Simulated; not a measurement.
Isolated molecules relaxed with PBE0-D4/def2-TZVP; ΔE leaves out vibrations. CBS: MP2 limit from def2 TZ/QZ plus the TZ coupled-cluster correction, frozen cores. Functionals use def2-TZVPP. B3LYP here is the variant with VWN-RPA as its local correlation; programs differ in this. For Ge, Se, Ti outer-core shells are correlated without core-valence functions, which leaves a few kJ/mol of doubt a bond. Scalar relativity is left out up to krypton. One conformer a species, not always the lowest.

Consider the redistribution: `[F][Ge]([F])([Cl])[SeH]` + `C[O][Ti]([F])([Cl])[SeH]` → `C[O][Ge]([F])([Cl])[SeH]` + `[F][Ti]([F])([Cl])[SeH]`.

Q: Is it downhill or uphill in electronic energy at CCSD(T)/CBS, and by how much? (An estimate is asked.)

A: The calculation gave: Uphill: ΔE = +9.6 kJ/mol.

Q: What do these levels give: B3LYP-D4, ωB97X-V, ωB97M-V, PBE, r2SCAN, MP2/def2-TZVPP, SCS-MP2/def2-TZVPP, CCSD/def2-TZVPP, HF/def2-QZVPP, SCS-MP2/def2-QZVPP, MP2/CBS(def2), CCSD/CBS(def2)? (Best estimate.)

A: the program gave: B3LYP-D4 7.2, ωB97X-V 2.4, ωB97M-V 2.8, PBE 4.3, r2SCAN 3.3, MP2/def2-TZVPP 14.3, SCS-MP2/def2-TZVPP 12.5, CCSD/def2-TZVPP 7.9, HF/def2-QZVPP 11.2, SCS-MP2/def2-QZVPP 12.6, MP2/CBS(def2) 14.4, CCSD/CBS(def2) 8.0 kJ/mol.

Largest T1 diagnostic among the species: 0.024, so the coupled-cluster value is less sure than usual.

Wall times of runs on species here (6 to 10 atoms): PBE0-D4/def2-TZVPP single point (4 runs), 2.6 to 4.5 s each on 2 to 4 threads, plus one NVIDIA H100 GPU for 2 of the runs; PBE0-D4/def2-TZVP vibrational analysis (2 runs), 93 s to 2.2 min each on 4 threads. They ran on AMD EPYC 7R13 or Arm Neoverse V2 (where recorded). Some hosts and some GPUs were shared, so the times are rough. The program was a development build.
